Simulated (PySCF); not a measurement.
Coordinates in bohr (charge 0 multiplicity 1):
```
Th    0.0000    0.0000   -0.2257
O     3.0657    0.0000    1.5883
O    -3.0657    0.0000    1.5883
```

All numbers come from PBE0 in PySCF with Th Stuttgart RSC 1997 with ECP60, O def2-TZVP; scalar-relativistic core potentials, no spin–orbit coupling; density-fitted integrals.

This geometry of ThO2 is a stationary point at this level.

Q: What is the point group?

A: C2v.

Q: Is it a minimum?

A: Yes: all harmonic wavenumbers are real.

Q: Which band is strongest in the infrared?

A: 791 cm⁻¹ (b2), 408 km/mol.

Q: Give the atomic charges and bond orders.

A: 
```tsv
atom	Mulliken	Löwdin	polar tensor	Mayer order to Th1
Th1	1.32	0.69	2.24	–
O2,3	-0.66	-0.34	-1.12	2.00
```

This need not be the most stable arrangement of these atoms. Spin–orbit coupling, left out here, can matter for elements this heavy.

Cost: the PySCF run behind this (3 atoms in its input) needed 50 s on 4 threads of Arm Neoverse V2. The host was shared with other jobs.
